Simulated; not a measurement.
Np V, configuration [Xe] 4f14 5d10 5f3.5 6s1.5 6p6 (fractional occupations, a model configuration). Method: scalar-relativistic Kohn-Sham, r2SCAN, spin-polarised, spherical densities, finite nucleus; open shells are filled with parallel spins first (spin-orbit coupling, left out, can overturn this in heavy ions); meta-GGA in the generalised Kohn-Sham scheme; Fermi nuclear charge, rms radius 5.7436 fm; computed with a radial shooting solver on a logarithmic mesh with Libxc functionals.

Local quantities along the radius. ELF = 1/(1 + alpha^2) is the electron localisation function; alpha = (tau - tau_W)/tau_unif compares the Pauli kinetic energy density with that of the uniform gas (summed over spins). tau is taken from the large components.

r (bohr)	ELF	alpha
0.0008483	1.000	0.01950
0.0009796	1.000	0.02072
0.00114	1.000	0.02227
0.001328	0.999	0.02417
0.001546	0.999	0.02652
0.001799	0.999	0.02947
0.002095	0.999	0.03320
0.002439	0.999	0.03801
0.002816	0.998	0.04393
0.003279	0.997	0.05221
0.003817	0.996	0.06350
0.004443	0.994	0.07924
0.005173	0.990	0.1017
0.006022	0.982	0.1348
0.007011	0.967	0.1846
0.008096	0.938	0.2562
0.009426	0.878	0.3721
0.01097	0.768	0.5489
0.01277	0.609	0.8006
0.01487	0.451	1.103
0.01731	0.354	1.351
0.02015	0.340	1.394
0.02328	0.402	1.219
0.0271	0.528	0.9457
0.03155	0.656	0.7238
0.03672	0.732	0.6047
0.04275	0.739	0.5940
0.04977	0.667	0.7072
0.05794	0.516	0.9689
0.06692	0.382	1.273
0.0779	0.358	1.340
0.09069	0.473	1.056
0.1056	0.631	0.7640
0.1229	0.706	0.6458
0.1431	0.649	0.7352
0.1666	0.453	1.099
0.1924	0.309	1.496
0.224	0.381	1.274
0.2607	0.596	0.8226
0.3035	0.712	0.6356
0.3533	0.684	0.6790
0.4113	0.515	0.9710
0.4789	0.324	1.443
0.553	0.344	1.381
0.6438	0.551	0.9027
0.7495	0.655	0.7262
0.8726	0.584	0.8446
1.016	0.437	1.135
1.183	0.375	1.292
1.377	0.457	1.090
1.59	0.577	0.8555
1.851	0.623	0.7778
2.155	0.549	0.9063
2.508	0.354	1.352
2.92	0.132	2.565
3.4	0.025	6.202
3.958	0.003	19.40
4.571	0.000	73.56
5.321	0.000	393.2

On this mesh the ELF has minima near r = 0.020, 0.078, 0.19, 0.48, 1.2 bohr, which separate the shells, and maxima near 0.043 (0.74), 0.12 (0.71), 0.30 (0.71), 0.75 (0.65), 1.9 (0.62).

Self-consistent cycle (total energy in hartree, residual of the potential): 1: -28711.30310, 3e+01; 2: -28740.02683, 1e+01; 3: -28748.09315, 1e+00; 4: -28748.25692, 8e-01; 5: -28748.31588, 2e-01; 6: -28748.34568, 4e-02; 7: -28748.34677, 3e-04; 8: -28748.34676, 3e-04; 9: -28748.34677, 3e-05; 10: -28748.34677, 2e-05; 11: -28748.34677, 1e-06.

Cost: the run behind this took 0.42 s of wall time on one thread (processor not recorded).
